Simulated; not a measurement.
Species: Bk VI. Configuration: [Rn] 5f6 (the NIST ground configuration). Calculated with a radial shooting solver on a logarithmic mesh with Libxc functionals: Dirac Kohn-Sham, PBE, spin-unpolarised, spherical densities, point nucleus; open shells are shared between the two j in proportion to 2j + 1.

Normalised radial functions P(r) = r R(r) (large component), r in bohr:

r	6s1/2	6p1/2	5f7/2
0.001069	0.0880	0.0172	0.0000
0.001425	0.1030	0.0221	0.0000
0.001916	0.1188	0.0289	0.0000
0.002556	0.1333	0.0378	0.0000
0.003436	0.1448	0.0503	0.0000
0.004583	0.1487	0.0665	0.0000
0.006162	0.1401	0.0886	0.0000
0.008219	0.1130	0.1156	0.0001
0.01096	0.0618	0.1471	0.0002
0.01474	-0.0171	0.1794	0.0007
0.01966	-0.1103	0.2001	0.0019
0.02643	-0.1944	0.1917	0.0054
0.03525	-0.2176	0.1316	0.0138
0.04701	-0.1343	0.0076	0.0335
0.06321	0.0648	-0.1601	0.0769
0.0843	0.2658	-0.2725	0.1568
0.1133	0.2756	-0.2043	0.2871
0.1512	-0.0139	0.0736	0.4397
0.2016	-0.3717	0.3545	0.5423
0.2711	-0.3268	0.2855	0.4703
0.3616	0.2128	-0.1831	0.1446
0.4861	0.6136	-0.5589	-0.3820
0.6483	0.2198	-0.2830	-0.8508
0.8717	-0.6516	0.4818	-1.0435
1.163	-1.0818	0.9882	-0.9131
1.551	-0.8449	0.9066	-0.6132
2.085	-0.3680	0.4818	-0.3042
2.781	-0.0910	0.1530	-0.1089
3.738	-0.0103	0.0242	-0.0233
4.986	-0.0005	0.0017	-0.0027

6s1/2: eigenvalue -113.06 eV, 5 radial nodes at r = 0.0139, 0.0581, 0.150, 0.328, 0.701 bohr, <r> = 1.28 bohr, 90 % of the charge inside 1.80 bohr. 6p1/2: eigenvalue -90.287 eV, 4 radial nodes at r = 0.0477, 0.142, 0.328, 0.729 bohr, <r> = 1.39 bohr, 90 % of the charge inside 1.98 bohr. 5f7/2: eigenvalue -63.394 eV, 1 radial node at r = 0.395 bohr, <r> = 1.09 bohr, 90 % of the charge inside 1.68 bohr.

The run behind this took 0.28 s (wall time) on one thread (processor not recorded).
